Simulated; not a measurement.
Reactions of C₃H₈Zn (`CC[CH2][ZnH]`).

Isolated molecules relaxed with PBE0-D4/def2-TZVP; ΔE leaves out vibrations. CCSD(T)/CBS is the MP2 limit (def2-TZVPP, def2-QZVPP) plus CCSD(T) − MP2 in def2-TZVPP, frozen cores. This one scheme is used for every species, atoms too. DFT in def2-TZVPP. Open shells (•) are unrestricted, without spin–orbit coupling. Spin–orbit coupling would lower the free atoms: a little for C. Elements past krypton have def2 core potentials. For Te outer-core shells are correlated without core-valence functions, so the limit isn't a true one: a few kJ/mol of doubt a bond, and 10 to 20 or more in all where bonds break to atoms. Scalar relativity is left out up to krypton. One conformer a species, not always the lowest.

| reaction | CCSD(T)/CBS(def2) (kcal/mol) |
| --- | --- |
| `CC[CH2][ZnH]` → 3 C• + 8 H• + Zn (atom) | 991.0 |
| `CC[CH2][ZnH]` + `NCS` → `CCSCN` + `[CH3][ZnH]` | -6.3 |
| `CC[CH2][ZnH]` + H₂Te → `CCC[TeH]` + `[ZnH2]` | ? |
| `CC[CH2][ZnH]` + H–F → `[F][ZnH]` + `CCC` | -28.0 |
| `CC[CH2][ZnH]` + H₂ → `C[CH2][ZnH]` + CH₄ | -15.3 |
| `CC[CH2][ZnH]` + H₂ → `[ZnH2]` + `CCC` | ? |
| `CC[CH2][ZnH]` + `OC(F)(F)F` → `CCOC(F)(F)F` + `[CH3][ZnH]` | 2.8 |
| `CC[CH2][ZnH]` + CH₃SH → `C[S][ZnH]` + `CCC` | -28.0 |

Problem. Fill in the missing values. (Best estimate.)

Solution. The calculation gave: `CC[CH2][ZnH]` + H₂Te → `CCC[TeH]` + `[ZnH2]`: +1.5 kcal/mol; `CC[CH2][ZnH]` + H₂ → `[ZnH2]` + `CCC`: -10.6 kcal/mol.

Largest T1 diagnostic: 0.018, for `[F][ZnH]`.

Wall-clock times of runs on species here (2 to 14 atoms): PBE0-D4/def2-TZVPP single point (17 runs), 0.05 to 4.6 s each on 2 to 4 threads, plus one NVIDIA H100 GPU for one of the runs; MP2/def2-QZVPP single point (6 runs), 7 to 37 s each on 2 to 4 threads, plus one NVIDIA H100 GPU for one of the runs. They ran on various AMD EPYC, Arm Neoverse and Intel Xeon processors (where recorded). Some hosts and some GPUs were shared with other jobs. The program was a development build.
